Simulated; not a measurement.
The numbers below are computed, except where a source is named.
Neutral protactinium inside a hard spherical wall (all orbitals vanish at R), configuration held at [Rn] 5f2 6d1 7s2 and not refilled when levels cross. Code: a radial shooting solver on a logarithmic mesh with Libxc functionals. Model: scalar-relativistic Kohn-Sham, LDA (Slater exchange, VWN5 correlation), spin-unpolarised, spherical densities, finite nucleus; Fermi nuclear charge, rms radius 5.6995 fm. Eigenvalues in eV, with the zero of energy where the potential of the charges vanishes at infinity; a dash marks a level that is unbound or too diffuse for the functional's potential to be trusted. A positive occupied level is held by the wall or, in an anion where self-interaction has pushed it up, behind a barrier. The pressure on the wall is -dE/dV.

R (bohr)  E (hartree)  kinetic (hartree)    e(6p)   e(7s)   e(5f)   e(6d)  e(7p, empty)  e(7d, empty)  pressure (GPa)
free      -27177.0351          31769.392  -22.541  -4.312  -2.514  -2.507        -1.238             -               0
15        -27177.0351          31769.392  -22.539  -4.310  -2.512  -2.505        -1.223         1.127        0.000174
12        -27177.0347          31769.396  -22.509  -4.287  -2.482  -2.479        -1.132         1.885         0.00583
10        -27177.0324          31769.417  -22.380  -4.183  -2.353  -2.364        -0.853         3.100          0.0630
8         -27177.0154          31769.536  -21.841  -3.680  -1.808  -1.868         0.185         6.060           0.708
6         -27176.8924          31770.166  -19.982  -1.301   0.142   0.065         4.367        14.717            9.38
5         -27176.6284          31771.337  -17.789   2.666   2.579   2.769        10.738        25.554            41.7
2.5       -27163.6793          31819.992   24.036  112.38  43.106  63.232        148.48        198.77            9200
2         -27140.7805          31897.009   81.399  250.10  83.462  140.64        305.53        375.54           46200
1.5       -27054.6531          32163.933   274.50  644.07  192.22  370.75        736.68        834.83          347000

Time and hardware: 10 timed runs behind this needed 0.14 to 0.17 s of wall time each (median 0.16 s), on one thread (processor not recorded).
